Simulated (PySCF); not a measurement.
# CH7GePSi

The system: CH7GePSi, a carbene (divalent C1, bonded to 1 Ge + 1 P); neutral, singlet. The structure, one conformer, was relaxed in the gas phase by PBE0-D3(BJ)/def2-SVP. No frequency run checks that it is a minimum.

Singlet and triplet of such a carbene can lie close, so the singlet may not be the ground state, and shieldings that rest on so small a gap are unreliable.

SMILES: [SiH3]P[C][GeH3]

Coordinates in Å:
```
C1      1.433   -0.932   -0.305
Ge2     0.443   -1.859    1.060
P3      0.886    0.454   -0.966
Si4    -0.967    1.724   -0.594
H5      0.122   -3.269    0.533
H6      1.358   -1.979    2.293
H7     -0.887   -1.198    1.515
H8      1.694    1.084   -1.949
H9     -2.051    0.803   -0.157
H10    -1.316    2.401   -1.878
H11    -0.684    2.743    0.458
```

Shieldings: GIAO PBE0/pcSseg-2. Shifts are against computed references at the same level: C TMS (σ 184.1 ppm), H TMS (σ 31.24 ppm), Si TMS (σ 341.3 ppm). Core levels by delta-SCF with SCAN, pcX-2 on the ionised atom and pcseg-1 elsewhere, spin-free X2C (2p3/2 is the spin-free 2p value less a third of a first-order spin-orbit splitting); from the vacuum level, for chosen atoms.

Question: Give the shieldings and core levels atom by atom.

Answer: 
```csv
atoms,bonded to,σ (ppm),δ (ppm),core level (eV)
C1,1 Ge + 1 P,-282.5,466.6,-
Ge2,1 C + 3 H,1545.0,-,-
P3,1 C + 1 Si + 1 H,325.3,-,2p3/2 136.76
Si4,1 P + 3 H,446.5,-105.2,2p3/2 107.16
H5 H6 H7,1 Ge,26.03,5.22,-
H8,1 P,22.26,8.98,-
H9 H10 H11,1 Si,26.98,4.26,-
```

Values are those of this one static structure, with the three H of a rotating XH3 group averaged; atoms that internal rotation interchanges would show their mean in an NMR spectrum.

Core levels of C1 are left out, their hole states being strongly spin-contaminated.

Question: By CAM-B3LYP/def2-SVPD (TDDFT singlets, Tamm-Dancoff triplets, ionisation by delta-SCF), where does absorption start, and what does vertical ionisation take?

Answer: The first singlet with intensity lies at 4.70 eV (f 0.026); what lies below it is dark. The lowest singlet lies at 2.27 eV (f 0.001), the strongest of the first 6 at 5.40 eV (f 0.296), the lowest triplet at 1.52 eV; vertical ionisation takes 7.81 eV.

Shieldings and excitations lack spin-orbit coupling, which matters at and next to atoms heavier than Zn.

The 3 runs behind this took 85 s in all, one thread each of Intel Xeon 6975P-C on a shared host, launched as `OMP_NUM_THREADS=1 python cluster_run.py task.json out`.
